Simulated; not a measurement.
CH7FO2Si2 (`C[Si@H](O)[Si@H](O)F`). Total charge 0; spin multiplicity 1.

```xyz
13

C    -1.987    0.387    0.701
Si   -0.212   -0.146    0.840
O     0.659    1.087    1.517
Si    0.817   -0.599   -1.227
O     2.335   -0.006   -0.992
F     0.109    0.197   -2.430
H    -2.088    1.241    0.027
H    -2.605   -0.429    0.319
H    -2.372    0.673    1.683
H    -0.128   -1.380    1.679
H     1.576    1.149    1.240
H     0.885   -2.009   -1.703
H     3.011   -0.166   -1.653
```

**Question.** List the harmonic frequencies (cm⁻¹, unscaled) at PBE0-D4/def2-TZVP. (Estimate.)

**Answer.** The program gave: 28, 84, 110, 155, 196, 239, 247, 309, 315, 365, 409, 652, 710, 741, 754, 808, 820, 840, 869, 891, 906, 943, 946, 1276, 1442, 1448, 2168, 2189, 3051, 3134, 3145, 3895, 3907.

**Question.** Is this a minimum?

**Answer.** Yes, all 33 modes are real.

**Question.** Give the ideal-gas thermochemistry at 298.15 K and 1 bar (rigid rotor, harmonic oscillator; point group C1, symmetry number 1).

**Answer.** Zero-point energy 227.3 kJ/mol; H(298) − E = 255.4 kJ/mol; entropy 407.4 J/(mol·K), of which translation 169.2, rotation 118.8, vibration 119.4; G(298) − E = 133.9 kJ/mol. Modes under 100 cm⁻¹ are hindered rotations or soft bends, so the harmonic entropy is rough.

**Question.** Rotational constants (cm⁻¹)?

**Answer.** 0.1045, 0.052, 0.04007.

Wall-clock times of runs on this molecule (13 atoms): PBE0-D4/def2-TZVP relaxation, 42 s; PBE0-D4/def2-TZVP vibrational analysis, 2.7 min. They ran on one NVIDIA H100 GPU, with 2 threads (processor not recorded). Some GPUs were shared, so the times are rough. The program was a development build.
